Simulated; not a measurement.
Exchange energies: the exact (Fock) value of the Kohn-Sham orbitals and density-functional approximations, in hartree. Species: Zn [Ar] 3d10 4s2; Ra [Rn] 7s2. Calculated with a radial shooting solver on a logarithmic mesh with Libxc functionals: non-relativistic Kohn-Sham, exchange-only B88, spin-polarised, spherical densities, point nucleus. Every spin shell is full or empty, so the densities are truly spherical. Functionals are evaluated on that one density, not self-consistently.

functional,Zn,Ra
exact,-69.3969,-401.264
LDA,-65.507,-386.47
B88,-69.721,-401.35
PBE,-69.384,-399.76
revPBE,-69.533,-400.07
RPBE,-69.591,-400.19
PW91,-69.688,-401.29
PW86,-69.794,-399.43
AM05,-65.870,-387.18
SOGGA,-67.779,-394.14
B86b,-69.738,-401.09
G96,-69.872,-402.99
revTPSS,-69.129,-397.52
SCAN,-69.758,-401.28
r2SCAN,-69.582,-400.31
TASK,-67.721,-394.05

Cost: of two timed runs behind this, the shorter needed 0.19 s of wall time and the longer 0.32 s, on one thread (processor not recorded).
